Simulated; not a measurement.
Ionisation ladder of thulium, from Tm I to Tm VIII. Each ion is in the ground configuration listed by NIST, and IE = E(next ion) - E(this ion). All-electron calculation, Dirac Kohn-Sham, PBE, spin-unpolarised, spherical densities, finite nucleus; open shells fill j = l - 1/2 first; Fermi nuclear charge, rms radius 5.2256 fm. Program: a radial shooting solver on a logarithmic mesh with Libxc functionals.

species,configuration,E (hartree),"IE, Delta-SCF (eV)","IE, NIST (eV)",kind,error (eV)
Tm I,[Xe] 4f13 6s2,-13580.7078,6.460,6.184,exp.,+0.275
Tm II,[Xe] 4f13 6s1,-13580.4704,12.098,12.07,semi-emp.,+0.033
Tm III,[Xe] 4f13,-13580.0258,25.753,23.66,semi-emp.,+2.093
Tm IV,[Xe] 4f12,-13579.0794,45.289,42.41,semi-emp.,+2.879
Tm V,[Xe] 4f11,-13577.4151,78.190,-,,-
Tm VI,[Kr] 4d10 4f11 5s2 5p5,-13574.5417,93.913,98,theory,-4.087
Tm VII,[Kr] 4d10 4f11 5s2 5p4,-13571.0904,110.14,116,theory,-5.9
Tm VIII,[Kr] 4d10 4f11 5s2 5p3,-13567.0428,126.83,133,theory,-6.2

Reference values: NIST Atomic Spectra Database (exp. = measured, semi-emp. = semi-empirical, theory = theoretical value adopted there). Errors are taken from the NIST values before rounding. The ionisation energy per charge of the ion left behind rises most, in proportion, at Tm III ([Xe] 4f13), from 6.049 to 8.584 eV. Against the entries that are not theoretical the mean signed error is +5.1 % and the largest +8.8 %. Spin polarisation and multiplet splitting are left out, so open shells lie too high by an amount that depends on their filling.

Beside tabulated values, note that spin-unpolarised runs miss the spin-polarisation part of the exchange energy of open shells. No tabulated value is given for the 4+ ions of Nd, Pm and Eu to Yb, where it belongs to another shell than the one emptied here.

Cost: 9 timed runs behind this needed 0.19 to 5.9 s of wall time each (median 0.2 s), on one thread (processor not recorded).
